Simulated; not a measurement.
Abridged output of a molecular run:

```
Functional definition: HF
1685 factors; integrals over basis functions are off by at most 1.2e-3 eV
mean field evaluation 1: about -20109.5619 eV, gradient 4.0e1 eV
mean field evaluation 2: about -20109.8459 eV, gradient 4.0e1 eV
mean field evaluation 4: about -20113.5235 eV, gradient 5.1e0 eV
mean field evaluation 8: about -20113.6156 eV, gradient 3.5e-1 eV
mean field evaluation 16: about -20113.6172 eV, gradient 2.5e-6 eV
mean field -20113.61715859 eV, -739.1617970788 hartree, gradient 2.5e-6 eV, S^2 0.000000; 0 other end points of the search recorded, 0 dependent functions left out
12 core orbitals not correlated: weight in the atoms' cores, before any rotation towards them, 1.000 or more for the frozen orbitals, at most 0.000 for the correlated occupied ones
reference -20113.61715859 eV, -739.1617970788 hartree; 20, 20 occupied and 223, 223 virtual orbitals, 1685 factors
second order -32.49583615 eV of doubles, -0.00000000 eV of singles
cycle   1  -31.46544365 eV  change     1.0e0 eV  update   1.3e-1
cycle   2  -32.27386833 eV  change   -8.1e-1 eV  update   4.0e-2
cycle   3  -32.44644246 eV  change   -1.7e-1 eV  update   2.0e-2
cycle   4  -32.41968224 eV  change    2.7e-2 eV  update   5.7e-3
cycle   5  -32.41607495 eV  change    3.6e-3 eV  update   3.2e-3
cycle   6  -32.41925934 eV  change   -3.2e-3 eV  update   1.1e-3
cycle   7  -32.41875605 eV  change    5.0e-4 eV  update   5.0e-4
cycle   8  -32.41844381 eV  change    3.1e-4 eV  update   1.5e-4
cycle   9  -32.41853541 eV  change   -9.2e-5 eV  update   6.3e-5
cycle  10  -32.41855429 eV  change   -1.9e-5 eV  update   2.6e-5
perturbative correction -1.15779515 eV, -0.0425481869 hartree
Total energy: -20147.19350803 eV, -740.3957051619 hartree
```

Its atoms:

```xyz
10

C     0.649    1.166   -1.032
Si    0.194   -0.446   -0.254
O     0.566   -0.646    1.370
C    -0.858   -0.625    1.201
I    -1.847   -2.468    1.658
H     0.097    1.311   -1.964
H     1.716    1.183   -1.270
H     0.430    1.996   -0.359
H     0.410   -1.632   -1.108
H    -1.358    0.161    1.759
```

Q: Which basis set was used?
A. def2-TZVPP
B. def2-SVPD
C. def2-SVP
D. def2-QZVPP

A: A. It gives 255 functions.

Q: Write the keys of the input that set method, charge and spin (a neutral closed shell needs none for the last two).

A: 
```yaml
correlation: {method: ccsd_t}
```

Wall-clock time of a run on this molecule (10 atoms): CCSD(T)/def2-TZVPP single point, 74 s. It ran on 4 threads of AMD EPYC 9R45. The host was shared, so the time is rough. The program was a development build.
